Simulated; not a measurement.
Species: No III. Configuration: [Rn] 5f14. All-electron calculation, scalar-relativistic Kohn-Sham, PW91, spin-polarised, spherical densities, finite nucleus; Fermi nuclear charge, rms radius 5.9 fm (estimated from 0.836 A^(1/3) + 0.57 fm). Program: a radial shooting solver on a logarithmic mesh with Libxc functionals.

Radial electron density D(r) = 4 pi r^2 rho(r):

```
   r/bohr * D(r) (the largest magnitude, 206, reaches the edge; | marks zero)
0.0004915 |   *
0.0005676 |    *
0.0006608 |     *
0.0007631 |       *
0.0008813 |        *
 0.001026 |          *
 0.001185 |            *
 0.001368 |              *
  0.00158 |                *
  0.00184 |                   *
 0.002125 |                      *
 0.002454 |                         *
 0.002857 |                            *
 0.003299 |                               *
  0.00381 |                                  *
 0.004436 |                                    *
 0.005123 |                                      *
 0.005916 |                                       *
 0.006832 |                                        *
 0.007954 |                                       *
 0.009186 |                                      *
  0.01061 |                                     *
  0.01235 |                                   *
  0.01426 |                                  *
  0.01647 |                                   *
  0.01918 |                                     *
  0.02215 |                                         *
  0.02558 |                                              *
  0.02954 |                                                   *
  0.03439 |                                                      *
  0.03971 |                                                      *
  0.04586 |                                                  *
  0.05339 |                                              *
  0.06166 |                                           *
  0.07121 |                                            *
   0.0829 |                                                *
  0.09574 |                                                    *
   0.1106 |                                                     *
   0.1277 |                                               *
   0.1487 |                                       *
   0.1717 |                                  *
   0.1983 |                                    *
   0.2308 |                                       *
   0.2666 |                                       *
   0.3079 |                                 *
   0.3584 |                       *
   0.4139 |                *
    0.478 |              *
   0.5521 |              *
   0.6427 |             *
   0.7422 |           *
   0.8572 |         *
   0.9979 |      *
    1.152 |    *
    1.331 |   *
    1.549 |  *
    1.789 | *
    2.067 |*
    2.387 *
    2.779 *
    3.209 *
    3.706 *
    4.314 *
    4.982 *
```

D(r) has 5 maxima, at r = 0.00683, 0.0364, 0.103, 0.248, 0.565 bohr, and minima at 0.0145, 0.0642, 0.179, 0.502 bohr, inside which lie 1.80, 10.70, 30.28, 63.46 electrons.

Time and hardware: the run behind this took 0.35 s on one thread (processor not recorded).
